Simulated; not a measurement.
Results of a calculation; reference values are marked as such.
Hs13+, 95 electrons, occupied as [Rn] 5f9. Code: a radial shooting solver on a logarithmic mesh with Libxc functionals. Model: scalar-relativistic Kohn-Sham, exchange-only LDA, spin-polarised, spherical densities, point nucleus; open shells are filled with parallel spins first (spin-orbit coupling, left out, can overturn this in heavy ions).

Normalised radial functions P(r) = r R(r), r in bohr:

| r | 6p down |
|---|---|
| 0.00144 | 0.0103 |
| 0.001921 | 0.0159 |
| 0.002541 | 0.0241 |
| 0.003389 | 0.0367 |
| 0.004485 | 0.0546 |
| 0.005934 | 0.0798 |
| 0.007914 | 0.1150 |
| 0.01047 | 0.1580 |
| 0.01385 | 0.2055 |
| 0.01848 | 0.2471 |
| 0.02445 | 0.2581 |
| 0.03235 | 0.2089 |
| 0.04315 | 0.0695 |
| 0.05709 | -0.1371 |
| 0.07614 | -0.3225 |
| 0.1007 | -0.3114 |
| 0.1333 | -0.0179 |
| 0.1778 | 0.3855 |
| 0.2352 | 0.4319 |
| 0.3113 | -0.0699 |
| 0.4151 | -0.6376 |
| 0.5493 | -0.4622 |
| 0.7268 | 0.4094 |
| 0.9694 | 1.1180 |
| 1.283 | 1.0322 |
| 1.711 | 0.4911 |
| 2.263 | 0.1208 |
| 2.995 | 0.0131 |

6p down: eigenvalue -250.83 eV, 4 radial nodes at r = 0.0477, 0.135, 0.302, 0.645 bohr, <r> = 1.12 bohr, 90 % of the charge inside 1.56 bohr.

The calculation behind this took 0.39 s (wall time) on one thread (processor not recorded).
